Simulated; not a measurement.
Isomers of C3H7NSi, relaxed with PBE0-D4/def2-TZVP; electronic energies, one conformer each and not always the lowest. Functionals use def2-TZVPP; CBS adds triple-zeta CCSD(T) − MP2 to the MP2 limit of def2-TZVPP and def2-QZVPP.

(1) Order them by energy at frozen-core CCSD(T)/CBS, lowest first. (Estimate.)
A. `C=C[SiH]1CN1`
B. `NC1=C[SiH2]C1`
C. `C=C1[SiH2]N1C`
D. `C=C=C(N)[SiH3]`
E. `C[SiH2]C1C=N1`
F. `CC([SiH3])=C=N`
G. `CC[SiH2]C#N`
H. `C[SiH](C)C#N`

(2) How do B2PLYP, r2SCAN-D4, HF/CBS(def2), PBE-D4 place them (kcal/mol, against `C[SiH](C)C#N`)? (An estimate is asked.)

## Answers

(1) H (0.0 kcal/mol), G (14.0 kcal/mol), B (34.2 kcal/mol), F (47.4 kcal/mol), A (49.2 kcal/mol), C (60.1 kcal/mol), D (61.2 kcal/mol), E (63.4 kcal/mol).

(2) Computed: 
```csv
isomer,B2PLYP,r2SCAN-D4,HF/CBS(def2),PBE-D4
`C[SiH2]C1C=N1`,64.8,60.6,70.0,56.8
`C=C=C(N)[SiH3]`,60.4,56.2,63.9,52.0
`CC([SiH3])=C=N`,45.2,40.8,48.5,37.5
`CC[SiH2]C#N`,14.1,15.1,13.3,14.0
`NC1=C[SiH2]C1`,35.9,29.5,39.8,26.0
`C=C[SiH]1CN1`,51.1,46.1,56.3,43.0
`C=C1[SiH2]N1C`,59.7,54.2,65.8,50.0
```

Wall times of runs on species here (12 atoms): PBE-D4/def2-TZVPP single point (8 runs), 0.95 to 3.1 s each; PBE0-D4/def2-TZVP vibrational analysis (7 runs), 60 s to 2.8 min each. They ran on 4 threads of various AMD EPYC, Arm Neoverse and Intel Xeon processors (where recorded). Some hosts were shared, so the times are rough. The program was a development build.
